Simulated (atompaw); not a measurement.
**terbium (Tb): PAW (atompaw) pseudisation with PBE, scalar-relativistic reference atom.**

```
Element                 : Tb (Z = 65)
Generator               : atompaw 4.2.0.5
Type                    : PAW
Functional              : PBE
Relativity              : scalar-relativistic
Frozen core             : [Kr]
Valence charge          : 29
Reference configuration : 4d10 4f9 5s2 5p6 5d0.5 6s1.5 6p0
Partial waves           : 5s (bound); 6s (bound); 5p (bound); 6p (bound, empty); 4d (bound); 5d (bound); 4f (bound); 4f channel at 1.5 Ry
Local potential         : troulliermartins scheme with l = 4 at 0.5 Ry, radius 1.70 bohr
Core correction         : smooth core density matched at 1.85 bohr
Augmentation charge     : besselshape compensation charge, radius 1.80 bohr; PAW radius 2.30 bohr; waves and projectors: bloechl
```

All-electron outer shells of the reference configuration (PBE, scalar-relativistic, ld1.x):

```csv
shell,level (eV),outermost node (bohr),outermost maximum (bohr)
4s,-377.19,0.28,0.50
4p,-279.92,0.28,0.53
4d,-146.46,0.26,0.55
5s,-46.97,0.64,1.18
5p,-24.35,0.69,1.35
6s,-3.55,1.61,3.54
4f,-2.56,–,0.56
6p,-1.12,1.96,4.96
5d,-1.07,0.78,2.17
```

Question: Does the generator finish with these settings?

Answer: Yes, a potential is produced.

Question: Estimate the cutoffs (Ry, on a coarse ladder) from which the occupation-weighted sum of valence levels, in a spherical-Bessel basis at the reference potential, stays within 10 and 1 mRy of its value at 400 Ry.

Answer: 80 Ry and 90 Ry.

Question: What does a ghost test show?

Answer: No extra level below or beside the all-electron valence levels (s, p, d, f tested). The logarithmic derivative shows an extra or strongly shifted pseudo pole above the reference energy (s near 0.89 Ry).

Question: Is the overlap operator S = 1 + Σ q|β⟩⟨β| positive definite (Bessel basis up to 400 Ry)?

Answer: Yes: its lowest eigenvalue is 0.19 (s channel).

The atompaw run behind this needed 49 s on one thread (processor not recorded).
